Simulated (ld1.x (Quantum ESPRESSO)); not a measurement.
# An all-electron radial function and its pseudo partner (neptunium (Np))

Columns: radius, all-electron u(r) and pseudo u(r) of the 6p shell (level -23.99 eV) of neptunium in the configuration [Xe] 4f14 5d10 5f4 6s2 6p6 6d1 7s2 7p0; PBE, scalar-relativistic, RRKJ scheme, ld1.x (Quantum ESPRESSO) 7.5.

```
r (bohr)  all-electron  pseudo
   0.210        0.2157  0.0396
   0.420       -0.1402  0.1499
   0.630       -0.4597  0.3081
   0.840       -0.0682  0.4827
   1.050        0.4224  0.6412
   1.260        0.7425  0.7578
   1.470        0.8764  0.8178
   1.680        0.8797  0.8196
   1.890        0.8092  0.7718
   2.100        0.7058  0.6899
   2.310        0.5948  0.5910
   2.520        0.4897  0.4900
   2.730        0.3965  0.3970
   2.940        0.3174  0.3174
   3.150        0.2519  0.2519
   3.360        0.1987  0.1987
   3.570        0.1559  0.1559
   3.780        0.1217  0.1217
   3.990        0.0948  0.0948
   4.200        0.0736  0.0736
   4.410        0.0570  0.0570
   4.620        0.0440  0.0440
   4.830        0.0339  0.0339
   5.040        0.0260  0.0260
   5.250        0.0200  0.0200
   5.460        0.0153  0.0153
```

**Question.** How many radial nodes do the two functions have?

**Answer.** The all-electron 6p function has n − l − 1 = 4 (the table is too coarse to show those close to the nucleus); the pseudo-wave has 0, since the states of the same l below it are removed with the core.

**Question.** At about which radius was the pseudo-wave matched?

**Answer.** 3.05 bohr, where the columns begin to agree (steps of 0.21 bohr).

**Question.** Where does each function peak?

**Answer.** Outermost all-electron maximum near 1.68 bohr, pseudo maximum near 1.68 bohr (to the table’s step).

**Question.** Is the pseudo-wave norm-conserving?

**Answer.** Yes: the RRKJ scheme keeps the norm inside the radius equal to the all-electron one, which fixes the energy derivative of the logarithmic derivative at the level.

Time and hardware: the run behind this needed 3.1 s on one thread (processor not recorded).
